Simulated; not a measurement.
Consider the ligand exchange at a Ga–C bond: `[SiH3][CH2][GaH2]` + `NBO` → `OB[NH][GaH2]` + `C[SiH3]`.

Computed with an electronic-structure code on PBE0-D4/def2-TZVP structures; ΔE is electronic, products minus reactants. CCSD(T)/CBS is the MP2 limit (def2-TZVPP, def2-QZVPP) plus CCSD(T) − MP2 in def2-TZVPP, frozen cores. This one scheme is used for every species. DFT in def2-TZVPP. B3LYP here is the variant with VWN-RPA as its local correlation; programs differ in this. For Ga outer-core shells are correlated without core-valence functions, which leaves a few kJ/mol of doubt a bond. Scalar relativity is left out up to krypton. Each species was taken in one conformer, which may not be the lowest. Close contacts that the SMILES don't draw, and that count in the energies: Ga···O 2.21 Å in `OB[NH][GaH2]`.

CCSD(T)/CBS gives -38.7 kJ/mol.

(1) Another level gave -39.4 kJ/mol. Which?
A. RPA@PBE/def2-TZVPP
B. revPBE/def2-TZVPP
C. B2PLYP/def2-TZVPP
D. B3LYP-D4/def2-TZVPP

Largest T1 diagnostic among the species: 0.013.

## Answers

(1) C. B2PLYP -39.4, B3LYP-D4 -34.9, revPBE -25.6, RPA@PBE/def2-TZVPP -44.2 kJ/mol.

At CCSD(T), def2-SVP lies −13.9 kJ/mol from the extrapolated value and def2-TZVPP −5.4 kJ/mol. From BLYP to BHLYP (50 % exact exchange), in def2-TZVPP and without D4, ΔE moves by −8.6 kJ/mol. Leaving LDA and LC-ωPBE aside and taking each functional with its dispersion term where it has one, the values, not all of them listed here, spread over 11.4 kJ/mol, from B97M-V to revPBE-D4. LDA lies −10.3 kJ/mol from PBE without D4.

CCSD(T)/CBS has its own doubt, a few kJ/mol and more with outer-core shells, so smaller differences from it don't rank the levels.

Wall times of runs on species here (7 to 10 atoms): revPBE-D4/def2-TZVPP single point (4 runs), 0.65 to 3.3 s each; CCSD(T)/def2-SVP single point (4 runs), 0.35 to 6.5 s each; B97M-V/def2-TZVPP single point (4 runs), 2.5 to 16 s each; PBE0-D4/def2-TZVP vibrational analysis (4 runs), 18 s to 3.2 min each. They ran on 2 to 4 threads of Arm Neoverse V1 or Arm Neoverse V2 (where recorded). Some hosts were shared, so the times are rough. The program was a development build.
